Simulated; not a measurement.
Several settings on one geometry of Ag(PMe2H)H (C2H8AgP) (that of the charge 0 singlet, PBE0-D4/def2-SVP). The program on 4 threads of Intel Xeon on a shared host; times are rough.

```csv
atom,x (Å),y (Å),z (Å)
Ag1,-0.773,0.156,-2.475
P2,-0.506,0.108,-0.069
C3,0.045,-1.485,0.654
C4,0.651,1.341,0.642
H5,-1.670,0.361,0.705
H6,-0.681,-2.269,0.395
H7,0.150,-1.430,1.748
H8,1.013,-1.761,0.209
H9,1.646,1.191,0.196
H10,0.310,2.351,0.375
H11,0.726,1.257,1.736
H12,-0.911,0.181,-4.116
```

Totals from different functionals, basis sets or treatments of relativity can't be compared as stabilities.

In the def2 sets Ag takes a core potential; there is no spin–orbit coupling. Correlated methods freeze 7 core orbitals; core or outer-core shells of Ag are correlated, in sets that lack core-valence functions.

The spins typed aren't always the lowest for that charge.

(1) Give the basis size and estimate the energy, ⟨S²⟩ and time of these runs.

```
run                   method  charge    state                      further keys
  1   RKS B2PLYP/def2-mTZVPP       0  singlet    scf: {lower_state_search: off}
  2  RKS ωB97M-V/def2-mTZVPP       0  singlet                      forces asked
  3  UKS PBE-QIDH/def2-mTZVP       0  triplet  scf: {lower_state_search: light}
```

Answers

(1) 
```csv
run,functions,energy (Eh),⟨S²⟩,wall time
1,138,-568.9418,–,4.2 s
2,138,-569.2505,–,19 s
3,117,-568.6260,2.02,50 s
```
